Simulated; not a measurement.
Po LX, configuration [Ar] 3d7.

Method: scalar-relativistic Kohn-Sham, r2SCAN, spin-polarised, spherical densities, finite nucleus; open shells are filled with parallel spins first (spin-orbit coupling, left out, can overturn this in heavy ions); meta-GGA in the generalised Kohn-Sham scheme; Fermi nuclear charge, rms radius 5.5628 fm; computed with a radial shooting solver on a logarithmic mesh with Libxc functionals.

Energy parts (hartree):
total: -18988.1730
kinetic: 21975.3428
electron-nucleus: -43433.0613
Hartree: 2727.5009
exchange-correlation: -257.9554

Orbitals (lengths in bohr, moments of r in powers of bohr):
| orbital | occ. | eigenvalue (hartree) | <1/r> | <r> | <r^2> |
|---|---|---|---|---|---|
| 1s up | 1 | -3572.632 | 105.2 | 0.01554 | 0.0003356 |
| 1s down | 1 | -3572.631 | 105.2 | 0.01554 | 0.0003356 |
| 2s up | 1 | -760.2478 | 24.84 | 0.06514 | 0.005034 |
| 2s down | 1 | -759.4512 | 24.86 | 0.06509 | 0.005026 |
| 2p up | 3 | -669.5097 | 21.62 | 0.05940 | 0.004314 |
| 2p down | 3 | -668.8643 | 21.64 | 0.05934 | 0.004305 |
| 3s up | 1 | -279.6852 | 9.546 | 0.1631 | 0.03037 |
| 3s down | 1 | -278.8533 | 9.521 | 0.1633 | 0.03046 |
| 3p up | 3 | -253.3696 | 8.629 | 0.1637 | 0.03101 |
| 3p down | 3 | -252.5245 | 8.606 | 0.1640 | 0.03111 |
| 3d up | 5 | -229.6562 | 8.077 | 0.1469 | 0.02498 |
| 3d down | 2 | -228.5474 | 8.063 | 0.1472 | 0.02510 |

The highest occupied level is 3d down at -6219.1 eV. The electron density at the nucleus is 3.466e+06 e/bohr^3 (large components only).

Run time: the run behind this needed 0.13 s (wall time) on one thread (processor not recorded).
